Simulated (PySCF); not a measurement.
**Input and output of a scripted DFT run**

The script drives PySCF SCF with an in-house response code with single-precision fitted integrals, so total energies wander by about 1e-6 Eh between cycles (the fitting error itself is about 1e-3 Eh and cancels in differences); atoms count from 0. Pop asks for populations, which are stored and not printed.

Job and coordinates (Å):

```
{"job": {"kind": "nmr", "xc": "KT3", "basis": "pcSseg-1", "pop": false}, "charge": 0, "multiplicity": 1}
C      3.418674    -0.283805    -0.321066
C      2.620962    -1.397005    -0.112401
C      1.237916    -1.270288     0.016678
C      0.360648    -2.374517     0.234155
C     -0.977227    -2.198880     0.353134
C     -1.570609    -0.903321     0.265926
C     -2.942563    -0.677150     0.381376
C     -3.455505     0.605473     0.288970
C     -2.630455     1.696764     0.080040
C     -1.251887     1.517509    -0.042786
N     -0.444873     2.600616    -0.250660
C      0.827194     2.423954    -0.362766
C      1.491165     1.157586    -0.286413
C      2.870029     0.983743    -0.408426
C      0.672658     0.023896    -0.072011
C     -0.721168     0.206599     0.051222
H      4.487463    -0.408994    -0.417517
H      3.069433    -2.378101    -0.048382
H      0.795663    -3.361791     0.302121
H     -1.629188    -3.045376     0.518135
H     -3.605137    -1.515034     0.544688
H     -4.521142     0.757147     0.381103
H     -3.032833     2.695057     0.009105
H      1.420420     3.317002    -0.527450
H      3.503798     1.843402    -0.571296
```

Command:

```bash
OMP_NUM_THREADS=1 python large_run.py task.json out
```

Problem. What does the program print?

Solution. 
```
start: PBE on a coarse grid of 21745 points
cycle   1  E = -630.7042010344  dE =  2.828e+00  |g| = 6.337e-01  |ddm| = 6.028e+00
cycle   2  E = -630.6174568402  dE =  8.674e-02  |g| = 8.549e-01  |ddm| = 2.537e+00
cycle   3  E = -630.7925642111  dE = -1.751e-01  |g| = 2.998e-01  |ddm| = 1.627e+00
cycle   4  E = -630.8172191122  dE = -2.465e-02  |g| = 9.152e-02  |ddm| = 4.618e-01
cycle   5  E = -630.8194283959  dE = -2.209e-03  |g| = 3.919e-02  |ddm| = 1.790e-01
cycle   6  E = -630.8198663242  dE = -4.379e-04  |g| = 1.164e-02  |ddm| = 6.181e-02
cycle   7  E = -630.8198934116  dE = -2.709e-05  |g| = 7.310e-03  |ddm| = 2.088e-02
final grid: 204943 points
cycle   8  E = -642.1637204868  dE = -3.657e-02  |g| = 4.509e-02  |ddm| = 1.373e+00
cycle   9  E = -642.1617148761  dE =  2.006e-03  |g| = 1.011e-01  |ddm| = 2.141e-01
cycle  10  E = -642.1641229700  dE = -2.408e-03  |g| = 1.501e-02  |ddm| = 1.566e-01
cycle  11  E = -642.1641580845  dE = -3.511e-05  |g| = 9.961e-03  |ddm| = 3.339e-02
cycle  12  E = -642.1641903438  dE = -3.226e-05  |g| = 2.803e-03  |ddm| = 1.579e-02
cycle  13  E = -642.1641920539  dE = -1.710e-06  |g| = 9.299e-04  |ddm| = 4.541e-03
cycle  14  E = -642.1641919600  dE =  9.384e-08  |g| = 3.128e-04  |ddm| = 1.530e-03
cycle  15  E = -642.1641914623  dE =  4.977e-07  |g| = 1.037e-04  |ddm| = 5.782e-04
cycle  16  E = -642.1641922816  dE = -8.193e-07  |g| = 2.971e-05  |ddm| = 2.734e-04
converged SCF energy = -642.1641922816

GIAO shielding tensors (ppm)
atom      isotropic    diamagn.    paramagn.     s11        s22        s33       span
  0 C       64.786     253.790    -189.004    -33.440     52.598    175.199    208.640
  1 C       63.798     245.886    -182.088    -23.305     52.608    162.091    185.396
  2 C       61.854     254.053    -192.200    -11.524      8.847    188.238    199.762
  3 C       63.985     250.298    -186.314    -23.195     61.281    153.869    177.063
  4 C       62.320     249.730    -187.411    -25.930     58.678    154.212    180.142
  5 C       61.285     253.316    -192.031    -10.918      9.168    185.604    196.522
  6 C       65.827     246.152    -180.324    -21.030     56.236    162.277    183.306
  7 C       63.363     254.297    -190.934    -36.471     53.002    173.558    210.029
  8 C       62.450     249.776    -187.326    -21.422     49.368    159.404    180.826
  9 C       48.708     250.895    -202.187    -22.840      9.883    159.081    181.921
 10 N      -60.823     331.652    -392.475   -333.720   -111.174    262.426    596.146
 11 C       40.139     246.141    -206.002    -43.185     41.948    121.655    164.840
 12 C       67.515     259.108    -191.593     -6.910     18.738    190.716    197.626
 13 C       66.911     246.905    -179.994    -17.645     50.044    168.335    185.980
 14 C       66.728     244.247    -177.520      0.357      0.683    199.144    198.787
 15 C       73.794     252.831    -179.038      4.813     15.989    200.580    195.768
 16 H       23.528      28.602      -5.074     18.087     25.649     26.848      8.760
 17 H       23.419      32.609      -9.190     17.432     24.896     27.927     10.495
 18 H       23.636      32.956      -9.319     17.710     25.320     27.878     10.168
 19 H       23.558      32.940      -9.382     17.639     25.183     27.852     10.214
 20 H       23.497      32.605      -9.108     17.542     25.036     27.911     10.369
 21 H       23.404      28.651      -5.247     18.003     25.395     26.814      8.811
 22 H       23.095      30.098      -7.002     17.635     24.685     26.966      9.331
 23 H       22.105      30.434      -8.329     15.360     23.765     27.191     11.831
 24 H       23.500      32.211      -8.712     17.787     25.400     27.312      9.525
```

The run took 25 s of wall time on 1 thread of Arm Neoverse V1 (shared host), peak memory 0.61 GiB.
